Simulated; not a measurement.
**A geometry optimisation of C3H10BFO2 with PBE-D3(BJ)/def2-SVP**

The starting geometry of this gas-phase triplet was optimised with GFN2-xTB as a singlet; its bonds are those of `COC[O+](C)[BH2-]F`.

```xyz
17

C     2.0874    2.5315   -0.5191
C     1.0487    0.5284    0.1276
C    -1.2380    1.0782   -0.1093
B    -0.3506   -0.9435   -1.4536
F    -0.5446   -1.7406   -0.3510
O     1.4419    1.7951    0.5066
O    -0.0719    0.5735   -0.7589
H     3.0146    2.0356   -0.8234
H     2.3138    3.5060   -0.0946
H     1.4391    2.6481   -1.3914
H     1.8342   -0.0068   -0.4199
H     0.7862   -0.0168    1.0419
H    -1.6314    0.3418    0.5953
H    -1.9747    1.2749   -0.8849
H    -0.9819    2.0006    0.4144
H    -1.3324   -0.7856   -2.0961
H     0.6597   -1.1841   -2.0277
```

**Question.** Where would you expect an optimisation with PBE-D3(BJ)/def2-SVP to take it?

**Answer.** It loosens into C3H8O2 + BFH2, which stay close as a complex. Distances that change by over a tenth: B4–H16 (1.18 → 1.33 Å). Contacts that open: B4–O7 (1.69 → 3.00 Å).

The energy falls by 3.16 eV over 32 steps:

| step | E − E(last) (eV) |
| --- | --- |
| 1 | 3.162 |
| 4 | 1.748 |
| 8 | 0.374 |
| 11 | 0.150 |
| 15 | 0.084 |
| 18 | 0.012 |
| 22 | 0.000 |
| 25 | 0.000 |
| 29 | 0.000 |
| 32 | 0.000 |

Final geometry (Å):

```xyz
17

C     2.1100    2.8366   -0.2411
C     1.1580    0.6913   -0.0588
C    -1.1795    1.1189   -0.2608
B    -0.2909   -2.0577   -1.4216
F    -0.7440   -2.1649   -0.1456
O     1.5136    1.8593    0.6013
O     0.0506    0.8816   -0.9470
H     3.0414    2.4471   -0.7149
H     2.3664    3.7045    0.3946
H     1.4188    3.1655   -1.0474
H     1.9731    0.3030   -0.7121
H     0.8974   -0.0557    0.7222
H    -1.4735    0.2324    0.3434
H    -1.9496    1.3160   -1.0293
H    -1.0826    2.0012    0.4053
H    -0.1713   -0.7765   -1.7762
H    -1.1378   -1.8661   -2.3561
```

No frequencies were run, so the end isn't proven a minimum. Open shells are spin-unrestricted. The triplet needn't be the ground state. Run with an electronic-structure code, 2.3 min on 4 threads of Arm Neoverse V1 (shared host).
